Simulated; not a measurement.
Species: the mendelevium ion Md47+. Configuration: [Kr] 4d10 4f8.

Method: Dirac Kohn-Sham, PBE, spin-unpolarised, spherical densities, finite nucleus; open shells are shared between the two j in proportion to 2j + 1; Fermi nuclear charge, rms radius 5.89 fm (estimated from 0.836 A^(1/3) + 0.57 fm); computed with a radial shooting solver on a logarithmic mesh with Libxc functionals.

Energy parts (eV):
part                       energy
total                  -936957.08
kinetic                1223993.39
electron-nucleus      -2372034.52
Hartree                 224338.22
exchange-correlation    -13254.17

Orbitals (lengths in bohr, moments of r in powers of bohr; r(max) is where P^2 peaks; r(90%) holds 90 % of the orbital's charge):
| orbital | occ. | eigenvalue (eV) | r(max) | <1/r> | <r^4> | r(90%) | small-component weight |
|---|---|---|---|---|---|---|---|
| 1s1/2 | 2 | -147819.9 | 0.006778 | 146.4 | 1.173e-07 | 0.0221 | 1.59e-01 |
| 2s1/2 | 2 | -30277.80 | 0.04183 | 37.91 | 0.00001508 | 0.0776 | 3.82e-02 |
| 2p1/2 | 2 | -29408.59 | 0.02890 | 38.00 | 8.310e-06 | 0.0665 | 3.85e-02 |
| 2p3/2 | 4 | -23245.48 | 0.03908 | 25.42 | 0.00001876 | 0.0819 | 3.12e-02 |
| 3s1/2 | 2 | -9330.550 | 0.1186 | 13.67 | 0.0005269 | 0.188 | 1.34e-02 |
| 3p1/2 | 2 | -8925.451 | 0.1090 | 13.61 | 0.0004363 | 0.180 | 1.34e-02 |
| 3p3/2 | 4 | -7457.807 | 0.1288 | 10.27 | 0.0007794 | 0.208 | 1.12e-02 |
| 3d3/2 | 4 | -6825.465 | 0.09823 | 10.16 | 0.0004783 | 0.185 | 1.11e-02 |
| 3d5/2 | 6 | -6544.769 | 0.1033 | 9.561 | 0.0005601 | 0.192 | 1.06e-02 |
| 4s1/2 | 2 | -3824.076 | 0.2588 | 6.077 | 0.009066 | 0.380 | 5.39e-03 |
| 4p1/2 | 2 | -3635.300 | 0.2533 | 5.988 | 0.008812 | 0.378 | 5.30e-03 |
| 4p3/2 | 4 | -3198.841 | 0.2879 | 4.852 | 0.01402 | 0.424 | 4.54e-03 |
| 4d3/2 | 4 | -2904.417 | 0.2726 | 4.708 | 0.01301 | 0.419 | 4.34e-03 |
| 4d5/2 | 6 | -2823.430 | 0.2817 | 4.500 | 0.01460 | 0.431 | 4.17e-03 |
| 4f5/2 | 3.42857 | -2451.529 | 0.2293 | 4.306 | 0.01097 | 0.404 | 3.85e-03 |
| 4f7/2 | 4.57143 | -2427.051 | 0.2330 | 4.229 | 0.01154 | 0.409 | 3.78e-03 |
| 5s1/2 | 0 | -2035.843 | 0.4875 | 3.205 | 0.09049 | 0.670 | 2.54e-03 |
| 5p1/2 | 0 | -1947.546 | 0.4898 | 3.142 | 0.09409 | 0.678 | 2.49e-03 |
| 5p3/2 | 0 | -1780.648 | 0.5409 | 2.703 | 0.1337 | 0.739 | 2.23e-03 |

The highest occupied level is 4f7/2 at -2427.1 eV. Summed over all electrons, <r^2> = 2.714 bohr^2, which gives a Langevin (diamagnetic) susceptibility term of -2.15 x 10^-6 cm^3/mol.

The run behind this took 0.11 s on one thread (processor not recorded).
